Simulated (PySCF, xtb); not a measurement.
Al(Cl)(OH)2(NH3) (AlClH₅NO₂), SMILES N.[OH][Al]([OH])[Cl] (of its parts, which are bonded in the computed structure), neutral, multiplicity 1. One conformer was computed; it need not be the lowest.

Harmonic wavenumbers (cm⁻¹) from GFN2-xTB (xtb) at its own minimum, in rising order: 97, 99, 118, 162, 184, 219, 235, 292, 347, 348, 389, 417, 443, 493, 772, 904, 1184, 1481, 1484, 3424, 3436, 3439, 3833, 3834.

Task: What does PBE-D3(BJ)/def2-SVP in PySCF 2.14.0 give at its own minimum? (Estimate from the structure and the level; the computed values follow.)

Result: 17, 111, 162, 164, 199, 205, 242, 265, 438, 493, 588, 612, 632, 656, 753, 874, 1141, 1563, 1563, 3381, 3510, 3516, 3827, 3828. Paired by order, the mean absolute difference is 68 cm⁻¹ and the zero-point energies are 39.5 and 41.1 kcal/mol.
